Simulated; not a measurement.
All-electron atom: U87+ in [He] 2s2 2p1.

All-electron calculation, Dirac Kohn-Sham, relativistic LDA (MacDonald-Vosko exchange, VWN5 correlation), spin-unpolarised, spherical densities, finite nucleus; open shells fill j = l - 1/2 first; Fermi nuclear charge, rms radius 5.8571 fm. Program: a radial shooting solver on a logarithmic mesh with Libxc functionals.

Energy parts (hartree):
total: -13154.4204
kinetic: 17784.4017
electron-nucleus: -31257.0783
Hartree: 375.7785
exchange-correlation: -57.5222

Orbitals (lengths in bohr, moments of r in powers of bohr; r(max) is where P^2 peaks):
\begin{tabular}{lrrr}
orbital & occ. & eigenvalue (hartree) & r(max) \\ \hline
1s1/2 & 2 & -4650.145 & 0.008171 \\
2s1/2 & 2 & -1165.044 & 0.04780 \\
2p1/2 & 1 & -1152.949 & 0.03383 \\
2p3/2 & 0 & -1001.515 & 0.04227 \\
\end{tabular}

The highest occupied level is 2p1/2 at -31373 eV. The electron density at the nucleus is 5.767e+06 e/bohr^3. The density falls to 0.001 e/bohr^3 at r = 0.23 bohr. For comparison, the ionisation energy in NIST's Atomic Spectra Database is 31640 eV (theoretical). In exact Kohn-Sham theory the highest level is minus the ionisation energy; the functional's error, spin-orbit coupling or QED terms that a run lacks, the filling of open shells and the uncertainty of a tabulated value can all part the two.

Beside tabulated values, note that spin-unpolarised runs miss the spin-polarisation part of the exchange energy of open shells.

Timing: the run behind this took 0.03 s on one thread (processor not recorded).
